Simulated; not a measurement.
Reactions of C₂H₆OSi, SMILES `C[SiH2]C=O`.

Program: an electronic-structure code. Geometries: PBE0-D4/def2-TZVP. ΔE: electronic, gas phase. CCSD(T)/CBS is the MP2 limit (def2-TZVPP, def2-QZVPP) plus CCSD(T) − MP2 in def2-TZVPP, frozen cores. This one scheme is used for every species. DFT in def2-TZVPP. def2 core potentials past Kr. For In outer-core shells are correlated without core-valence functions, which leaves a few kJ/mol of doubt a bond. Each species was taken in one conformer, which may not be the lowest.

```
                                                   reaction  CCSD(T)/CBS(def2) (kJ/mol)
                    `C[SiH2]C=O` + NH₃ → `N[SiH2]C=O` + CH₄                           ?
        `C[SiH2]C=O` + `O[SiH3]` → `O=CO[SiH3]` + `C[SiH3]`                         -45
          `C[SiH2]C=O` + `CC(N)O` → `CC(O)NC=O` + `C[SiH3]`                         -57
`C[SiH2]C=O` + `C[SiH](S)Cl` → `C[SiH2]S[SiH](C)Cl` + `C=O`                           ?
           `C[SiH2]C=O` + `COBCS` → `C[SiH](S)C=O` + `CBOC`                        -119
    `C[SiH2]C=O` + `CN[SiH3]` → `C[SiH2]N(C)[SiH3]` + `C=O`                           ?
                  `C[SiH2]C=O` + `PS` → `C[SiH2]SP` + `C=O`                         -80
`C[SiH2]C=O` + `[CH3][InH2]` → `O=C[SiH2][CH2][InH2]` + CH₄                         -23
                `C[SiH2]C=O` + `CBS` → `CBS[SiH2]C` + `C=O`                         -73
      `C[SiH2]C=O` + `N[SiH2]F` → `C[SiH2]N[SiH2]F` + `C=O`                         -74
```

Q: Fill in the missing values. (Best estimate.)

A: the program gave: `C[SiH2]C=O` + NH₃ → `N[SiH2]C=O` + CH₄: -52.3 kJ/mol; `C[SiH2]C=O` + `C[SiH](S)Cl` → `C[SiH2]S[SiH](C)Cl` + `C=O`: -88.0 kJ/mol; `C[SiH2]C=O` + `CN[SiH3]` → `C[SiH2]N(C)[SiH3]` + `C=O`: -75.1 kJ/mol.

Largest T1 diagnostic: 0.016, for `O=CO[SiH3]`.

Wall times of runs on species here (4 to 16 atoms): PBE0-D4/def2-TZVPP single point (25 runs), 0.25 to 7.5 s each on 2 to 4 threads, plus one NVIDIA H100 GPU for 3 of the runs; PBE0-D4/def2-TZVP vibrational analysis (19 runs), 1.7 s to 4.5 min each on 2 to 4 threads, plus one NVIDIA H100 GPU for one of the runs. They ran on various AMD EPYC, Arm Neoverse and Intel Xeon processors (where recorded). Some hosts and some GPUs were shared, so the times are rough. The program was a development build.
